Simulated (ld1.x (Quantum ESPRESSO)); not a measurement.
# At (Z = 85): TM pseudisation with PBE, scalar-relativistic reference atom.

astatine, norm-conserving Troullier–Martins (Kleinman–Bylander form), made with ld1.x (Quantum ESPRESSO) 7.5 (PBE, scalar-relativistic). Core [Xe] 4f14, reference 5d10 6s1.5 6p5.5. Waves: 6p (bound): rc 2.00 bohr; 5d (bound): rc 1.60 bohr; 6s (bound): rc 1.45 bohr. Local part: the s channel. Core correction: none.

Poles of the logarithmic derivatives, all-electron (AE) and pseudo (PS). s: poles at 0.7 (AE) and 0.5, 4.7 (PS) Ry. p: poles at 3.2 (AE) and 2.9 (PS) Ry. d: poles at -2.8 (AE) and -2.8 (PS) Ry. Test radius 2.20 bohr.

- Cutoffs needed: 70 Ry and 140 Ry (the cutoffs (Ry, on a coarse ladder) from which the occupation-weighted sum of valence levels, in a spherical-Bessel basis at the reference potential, stays within 10 and 1 mRy of its value at 400 Ry)
- Ghost test: no extra level below or beside the all-electron valence levels (p, d, s, f tested) (spherical-Bessel basis up to 400 Ry, 20 bohr box)
- Largest excitation error: -166 meV (all-electron minus pseudo) for 5d9 6s2 6p6, out of 7 test configurations

The run behind this needed 2.5 s (wall time) on one thread (processor not recorded).
